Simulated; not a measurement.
Abstraction of F: BOF + C3H4B → BO + C3H4BF

Species: BOF (fluoro(oxo)borane) `O=BF`, singlet; C3H4B `C#C[B]C`, doublet; BO, doublet; C3H4BF `C#CB(C)F`, singlet. A radical takes F: the energy is the difference in strength between two B–F bonds in different surroundings.

Shapes, held fixed at every level: PBE0-D4/def2-TZVP. Programs: an electronic-structure code. The zero-point and thermal change to 298 K, harmonic and unscaled (PBE0-D4/def2-TZVP), is +2.9 kJ/mol.

(1) Estimate ΔH(298 K) of this reaction.

## Answers

(1) B2PLYP/def2-TZVPP gives ΔH(298 K) = -8.8 kJ/mol; the levels span -28.8 to +3.5. They disagree on the sign: 3 of 7 are positive. The median of the levels is -8.8. No measured value is set beside it here. Spin contamination: C3H4B (⟨S²⟩ up to 0.91), BO (⟨S²⟩ up to 0.80). Open shells run unrestricted. Core time is wall time times threads, on shared x86 and Arm servers, and rough.

```json
{"level": "HF/def2-SVP", "kind": "Hartree–Fock", "ΔH(298 K) (kJ/mol)": "-28.8", "core time (sum over the molecules)": "–"}
{"level": "HF/def2-TZVPP", "kind": "Hartree–Fock", "ΔH(298 K) (kJ/mol)": "-21.1", "core time (sum over the molecules)": "–"}
{"level": "r2SCAN-D4/def2-TZVPP", "kind": "meta-GGA", "ΔH(298 K) (kJ/mol)": "+0.2", "core time (sum over the molecules)": "28 s"}
{"level": "B3LYP-D4/def2-TZVPP", "kind": "global hybrid", "ΔH(298 K) (kJ/mol)": "+3.5", "core time (sum over the molecules)": "20 s"}
{"level": "PBE0-D4/def2-TZVPP", "kind": "global hybrid", "ΔH(298 K) (kJ/mol)": "+1.2", "core time (sum over the molecules)": "14 s"}
{"level": "wB97X-V/def2-TZVPP", "kind": "range-separated hybrid", "ΔH(298 K) (kJ/mol)": "-9.4", "core time (sum over the molecules)": "76 s"}
{"level": "B2PLYP/def2-TZVPP", "kind": "double hybrid", "ΔH(298 K) (kJ/mol)": "-8.8", "core time (sum over the molecules)": "50 s"}
```

Run times: 32 timed runs behind this (inputs of 2 to 9 atoms) took 0.5 s to 3.9 min of wall time each (median 2.6 s), on 2 threads of AMD EPYC 7R13 (where recorded), plus one NVIDIA H100 GPU for one of the runs. Among them: PBE0-D4/def2-TZVPP single point (4 runs), 0.55 to 3.8 s each on 2 threads; PBE0-D4/def2-TZVP vibrational analysis (4 runs), 4.8 s to 3.9 min each on 2 threads. Each time covers all that its run computed. Some hosts and some GPUs were shared with other jobs. The program was a development build.
